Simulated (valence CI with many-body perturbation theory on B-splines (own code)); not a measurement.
## E1 transitions of Bk66+

Level of theory: relativistic CI+MBPT: three valence electrons over a frozen Dirac-Fock core [Ar] 3d10, radial functions for each j: 11 s, 11 p, 9 d, 7 f, 5 g, 2 h, 1 i, with the one-electron correlation potential Σ1 (screened to all orders), the two-electron term Σ2, the three-electron term Σ3, Breit, model QED; selected single and double excitations, second order for the rest (own B-spline code, finite nucleus).

No measured spectrum was set against this ion. As an estimate, large intervals hold to a few tenths of a per cent, small ones and those within an open d or f shell to about a per cent.

Lines 101 to 150 of 281 in falling wavelength, among levels below 1539.9 eV, chosen from the strongest by gf and those to the six lowest levels. Wavelengths and rates use the calculated energies. Electric multipoles are in the length gauge, E1 and E2 with the static RPA response of the core. Weak lines are less certain than strong ones. Lines between different terms over intervals too small for the method are left out, as are lines whose strength nearly cancels. The highest levels of a list are the least certain.

Levels are named by their leading jj configuration (3d3/2^4 stands for four electrons in 3d with j = 3/2), which in mixed levels can hold well under half, so a name can repeat and another be missing. Letters in brackets count levels of one name in rising energy.

```tsv
λ vac (Å)	Upper	Lower	A (s⁻¹)	S (a.u.)
37.72	(4s 4p1/2 4d5/2) J=7/2	(4s 4p1/2 4p3/2) J=5/2	8.56e+11	1.81e-01
37.64	(4s 4p1/2 4f5/2) J=3/2	(4s 4p1/2 4d3/2) J=3/2 [b]	1.67e+11	1.76e-02
37.58	(4s^2 4d5/2) J=5/2	(4s^2 4p3/2) J=3/2	1.10e+12	1.73e-01
37.41	(4p1/2 4p3/2 4d5/2) J=5/2 [b]	(4p1/2 4p3/2^2) J=5/2	2.20e+11	3.41e-02
37.38	(4p1/2 4p3/2 4d5/2) J=7/2 [b]	(4p1/2 4p3/2^2) J=5/2	1.54e+12	3.17e-01
37.37	(4s 4p1/2 4d5/2) J=5/2 [a]	(4s 4p1/2 4p3/2) J=3/2 [a]	1.02e+12	1.57e-01
37.28	(4s 4p3/2 4d5/2) J=3/2 [b]	(4s 4p3/2^2) J=1/2	9.32e+11	9.53e-02
37.27	(4s 4p3/2 4d5/2) J=5/2 [b]	(4s 4p3/2^2) J=3/2	1.88e+12	2.88e-01
37.22	(4s 4p1/2 4f5/2) J=3/2	(4s 4p1/2 4d3/2) J=1/2	5.72e+11	5.83e-02
37.20	(4p1/2 4p3/2 4d5/2) J=5/2 [b]	(4p1/2 4p3/2^2) J=3/2	1.73e+12	2.64e-01
37.18	(4s 4p3/2 4d5/2) J=7/2 [a]	(4s 4p3/2^2) J=5/2	1.01e+12	2.05e-01
37.16	(4s^2 4f5/2) J=5/2	(4s^2 4d3/2) J=3/2	6.04e+11	9.17e-02
36.98	(4s 4p3/2 4d5/2) J=3/2 [a]	(4s 4p3/2^2) J=5/2	1.91e+11	1.90e-02
36.77	(4p1/2 4p3/2 4d5/2) J=3/2 [b]	(4p1/2 4p3/2^2) J=5/2	1.18e+11	1.16e-02
36.75	(4s 4p1/2 4d5/2) J=5/2 [b]	(4s 4p1/2 4p3/2) J=5/2	2.05e+11	3.02e-02
36.50	(4s 4p1/2 4d5/2) J=3/2	(4s 4p1/2 4p3/2) J=5/2	3.06e+10	2.93e-03
35.99	(4p1/2^2 4f5/2) J=5/2	(4p1/2^2 4d3/2) J=3/2	7.92e+11	1.09e-01
35.96	(4s 4p1/2 4f5/2) J=7/2	(4s 4p1/2 4d3/2) J=5/2	6.92e+11	1.27e-01
35.91	(4s 4p3/2 4d5/2) J=7/2 [b]	(4s 4p3/2^2) J=5/2	9.44e+11	1.73e-01
35.74	(4s 4p1/2 4f5/2) J=5/2 [a]	(4s 4p1/2 4d3/2) J=3/2 [a]	7.67e+11	1.04e-01
35.38	(4s 4p1/2 4d5/2) J=5/2 [b]	(4s 4p1/2 4p3/2) J=3/2 [a]	1.10e+10	1.44e-03
35.28	(4s 4p1/2 4f5/2) J=5/2 [b]	(4s 4p1/2 4d3/2) J=5/2	1.70e+11	2.21e-02
35.14	(4s 4p1/2 4d5/2) J=3/2	(4s 4p1/2 4p3/2) J=3/2 [a]	1.07e+11	9.16e-03
34.25	(4s 4p3/2 4d5/2) J=5/2 [b]	(4s 4p3/2^2) J=5/2	8.59e+10	1.02e-02
30.27	(4s^2 4f5/2) J=5/2	(4s 4p1/2 4p3/2) J=3/2 [b]	7.30e+10	6.00e-03
29.07	(4s^2 4f5/2) J=5/2	(4s 4p1/2 4p3/2) J=5/2	5.02e+07	3.65e-06
28.21	(4s^2 4f5/2) J=5/2	(4s 4p1/2 4p3/2) J=3/2 [a]	2.83e+09	1.88e-04
27.34	(4s^2 4f7/2) J=7/2	(4s 4p1/2 4p3/2) J=5/2	6.28e+08	5.07e-05
21.96	(4s 4p1/2 4p3/2) J=3/2 [a]	(4s^2 4p1/2) J=1/2	6.04e+10	1.26e-03
21.95	(4p1/2^2 4d3/2) J=3/2	(4s^2 4p3/2) J=3/2	3.10e+09	6.48e-05
21.88	(4p1/2 4p3/2 4d5/2) J=7/2 [a]	(4s 4p1/2 4d5/2) J=5/2 [b]	3.10e+11	1.28e-02
21.83	(4s 4p3/2 4d5/2) J=5/2 [a]	(4s^2 4d5/2) J=5/2	1.17e+12	3.59e-02
21.68	(4s 4p3/2^2) J=5/2	(4s^2 4p3/2) J=3/2	1.88e+12	5.68e-02
21.61	(4p1/2 4p3/2 4d5/2) J=3/2 [a]	(4s 4p1/2 4d5/2) J=3/2	2.68e+12	5.34e-02
21.58	(4s 4d3/2^2) J=5/2	(4s 4p1/2 4d5/2) J=5/2 [b]	4.08e+11	1.21e-02
21.55	(4p1/2 4p3/2 4d5/2) J=7/2 [a]	(4s 4p1/2 4d5/2) J=7/2	3.11e+11	1.23e-02
21.55	(4s 4p3/2 4d5/2) J=7/2 [a]	(4s^2 4d5/2) J=5/2	6.59e+11	2.60e-02
21.53	(4p1/2 4p3/2^2) J=3/2	(4s 4p1/2 4p3/2) J=1/2	3.75e+12	7.39e-02
21.48	(4s 4p3/2 4d5/2) J=3/2 [a]	(4s^2 4d5/2) J=5/2	7.22e+11	1.41e-02
21.43	(4p1/2 4p3/2^2) J=3/2	(4s 4p1/2 4p3/2) J=3/2 [b]	6.53e+11	1.27e-02
21.42	(4p1/2 4p3/2 4d5/2) J=5/2 [a]	(4s 4p1/2 4d5/2) J=5/2 [b]	2.27e+12	6.60e-02
21.38	(4p1/2 4p3/2 4d5/2) J=9/2	(4s 4p1/2 4d5/2) J=7/2	3.12e+12	1.50e-01
21.36	(4p1/2 4p3/2^2) J=5/2	(4s 4p1/2 4p3/2) J=3/2 [b]	3.58e+12	1.03e-01
21.30	(4p1/2 4p3/2 4d3/2) J=5/2 [a]	(4s 4p1/2 4d3/2) J=5/2	1.60e+12	4.58e-02
21.18	(4p1/2 4p3/2 4d5/2) J=7/2 [a]	(4s 4p1/2 4d5/2) J=5/2 [a]	4.28e+12	1.60e-01
21.17	(4p1/2 4p3/2 4d3/2) J=3/2 [a]	(4s 4p1/2 4d3/2) J=5/2	1.08e+12	2.02e-02
21.12	(4s 4p3/2 4d5/2) J=7/2 [b]	(4s^2 4d5/2) J=5/2	6.18e+12	2.30e-01
21.11	(4p1/2 4p3/2 4d5/2) J=5/2 [a]	(4s 4p1/2 4d5/2) J=7/2	7.13e+11	1.99e-02
21.09	(4p1/2 4p3/2 4d3/2) J=3/2 [b]	(4s 4p1/2 4d3/2) J=3/2 [b]	1.16e+12	2.16e-02
21.05	(4s 4p3/2 4d3/2) J=3/2 [b]	(4s^2 4d3/2) J=3/2	4.73e+12	8.71e-02
```

The calculation behind this took 2.1 min on one thread of Arm Neoverse V1. The host was shared with other jobs.
